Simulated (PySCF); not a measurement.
# r2SCANh on Po (polonium, neutral)

Configuration: [Xe] 4f14 5d10 6s1 6p5, high-spin 3P determinant (an excited configuration). All numbers are calculated (PySCF 2.14, a scalar-relativistic core potential, in aug-cc-pwCVDZ-PP with ECP60MDF).

| Item | Value |
| --- | --- |
| Total energy | -237.4522 hartree |
| One-electron energy | -410.8367 hartree |
| Hartree (Coulomb) energy | 191.6747 hartree |
| Exchange-correlation energy | -18.2902 hartree |
| ⟨S²⟩ | 2.0138 |
| ⟨L²⟩ | 2.007 |
| Sum of ⟨r⟩ | 35.01 bohr |
| Sum of ⟨r²⟩ | 71.41 bohr² |
| Traceless quadrupole moment −½Σ⟨3z² − r²⟩ along its main axis | 3.72 e·bohr² |

| shell | electrons | mean orbital energy (hartree) | spread (hartree) | rms radius, mean of both spins (bohr) |
| --- | --- | --- | --- | --- |
| 5s α | 1 | -6.58906 | 0 | 0.870 |
| 5s β | 1 | -6.57484 | 0 | 0.870 |
| 5p α | 3 | -4.17414 | 0.01829 | 0.986 |
| 5p β | 3 | -4.16371 | 0.01340 | 0.986 |
| 5d α | 5 | -1.35342 | 0.02324 | 1.26 |
| 5d β | 5 | -1.33219 | 0.01500 | 1.26 |
| 6s α | 1 | -0.73662 | 0 | 2.18 |
| 6p α | 3 | -0.28178 | 0.04227 | 2.95 |
| 6p β | 2 | -0.21985 | 0 | 2.95 |

Energies and moments cover only the electrons outside the core potential. Spin-orbit coupling, absent here, splits the open shell strongly.
